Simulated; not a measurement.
Reaction (formal exchange of groups at a B–C bond): `BC(C)[SeH]` + `OC(F)F` → `BC(F)F` + `CC(O)[SeH]`

Program: an electronic-structure code. Geometries: PBE0-D4/def2-TZVP. ΔE: electronic, gas phase. CBS: MP2 limit from def2 TZ/QZ plus the TZ coupled-cluster correction, frozen cores. Functionals use def2-TZVPP. B3LYP here is the variant with VWN-RPA as its local correlation; programs differ in this. For Se outer-core shells are correlated without core-valence functions, which leaves a few kJ/mol of doubt a bond. Scalar relativity is left out up to krypton. One conformer a species, not always the lowest.

Is it downhill or uphill in electronic energy at CCSD(T)/CBS, and by how much? (An estimate is asked.)

The program gave: Uphill: ΔE = +0.95 eV.

What do these levels give: PBE-D4, B3LYP-D4, B3LYP, SCS-MP2/def2-TZVPP, CCSD(T)/def2-TZVPP, MP2/def2-QZVPP? (An estimate is asked.)

Computed: PBE-D4 0.95, B3LYP-D4 0.92, B3LYP 0.90, SCS-MP2/def2-TZVPP 0.98, CCSD(T)/def2-TZVPP 0.99, MP2/def2-QZVPP 1.02 eV.

Largest T1 diagnostic among the species: 0.012.

From PBE to PBE0 (25 % exact exchange), in def2-TZVPP and without D4, ΔE moves by +0.05 eV.

Wall times of runs on species here (6 to 11 atoms): PBE-D4/def2-TZVPP single point (4 runs), 1.4 to 2.2 s each; CCSD(T)/def2-TZVPP single point (4 runs), 18 s to 2.2 min each. They ran on 2 to 4 threads of Arm Neoverse V1 or Arm Neoverse V2 (where recorded). Some hosts were shared, and the program was a development build.
